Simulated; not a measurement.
Question: Cm11+, configuration [Hg] 5f3 6p2. Calculated with a radial shooting solver on a logarithmic mesh with Libxc functionals: Dirac Kohn-Sham, LB94 model potential, spin-unpolarised, spherical densities, finite nucleus; open shells fill j = l - 1/2 first; Fermi nuclear charge, rms radius 5.8153 fm.

Spin-orbit splittings of the eigenvalues, e(l+1/2) - e(l-1/2), with zeta = 2 splitting/(2l+1) and mean radii in bohr:

shell  occ.  splitting (eV)  zeta (eV)  <r> j=l-1/2  <r> j=l+1/2
2p        6            4773       3182      0.04244      0.05324
3p        6            1111      740.7       0.1290       0.1483
3d       10           220.0      88.01       0.1275       0.1332
4p        6           294.6      196.4       0.2959       0.3334
4d       10           53.52      21.41       0.3282       0.3392
4f       14           14.57      4.163       0.3237       0.3290
5p        6           75.99      50.66       0.6284       0.7063
5d       10           11.66      4.666       0.7703       0.7950
5f        3           2.062     0.5892       0.9810       0.9947
6p        2           19.33      12.89        1.293        1.427
6d        0               ?          ?        1.625        1.662

Estimate the 6d splitting.

Answer: 2.954 eV (zeta = 1.182 eV).

Run time: the run behind this needed 0.25 s of wall time on one thread (processor not recorded).
